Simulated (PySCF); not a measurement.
## A fit for the 29Si shielding

GIAO PBE0/pcSseg-1 on GFN2-xTB geometries (PySCF 2.14, gas phase, non-relativistic):

| SMILES | IAO charge (e) of Si | σ(Si) (ppm) |
| --- | --- | --- |
| C1=C[SiH2]N(C2=CC2)C1 | 0.897 | 375.3 |
| C=C1CN(C2=CC2)[SiH2]1 | 0.885 | 373.7 |
| C=CCN([SiH3])C1=C[C@H]1N | 0.745 | 398.0 |
| C=CCN([SiH3])CC1=CC1 | 0.730 | 398.7 |
| C=CCN([SiH3])C1=C[C@H]1C#N | 0.753 | 392.0 |

(1) Fit σ(Si) as a line in the IAO charge of Si. How well does it hold?

(2) A further member, `C=CCN([SiH3])C1=CC1`, has x = 0.750. What does the line predict, and what does the calculation give?

Results:

(1) σ = 505.4 − 146.9 x, with x in e; correlation -0.98, rms deviation 1.9 ppm, largest 2.7 ppm at `C=CCN([SiH3])C1=C[C@H]1C#N`. A charge says how many electrons sit at the atom, not how easily they circulate, so such a line holds only within like compounds.

(2) The line gives 395.2 ppm; the calculation 397.5 ppm, a difference of 2.3 ppm, within the usual scatter of the fit.

Run times: 6 timed runs behind this (PBE0/pcSseg-1 NMR shielding; inputs of 17 to 22 atoms) took 33 to 66 s of wall time each (median 53 s), on one thread of Arm Neoverse V1 or Intel Xeon 6975P-C. The hosts were shared with other jobs, which can slow a run.
